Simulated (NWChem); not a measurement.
System: AlH3O2F2; SMILES of its parts O.[Al]([F])([F])[OH]

```xyz
8

Al    -0.0107    -0.2178     0.1601
F      1.4603     0.2877     0.7895
F     -1.3795     0.4472     0.8595
O     -0.1643    -1.7625    -0.5204
H      0.5489    -2.3913    -0.6246
O      0.0166     1.1604    -1.2473
H     -0.7569     1.7216    -1.0809
H      0.8008     1.7044    -1.0762
```
Atoms are numbered in this order, from 1.

Computed with NWChem. Geometry: optimised at PBE0/def2-SVP.

Task: Estimate the computed values for PBE/aug-pcseg-1. Quantities: highest occupied level (eV); orbital gap (eV); dipole (D).

Result: 
```
Property                     Value
---------------------------  -----
highest occupied level (eV)  -7.33
orbital gap (eV)              5.41
dipole (D)                    3.85
```
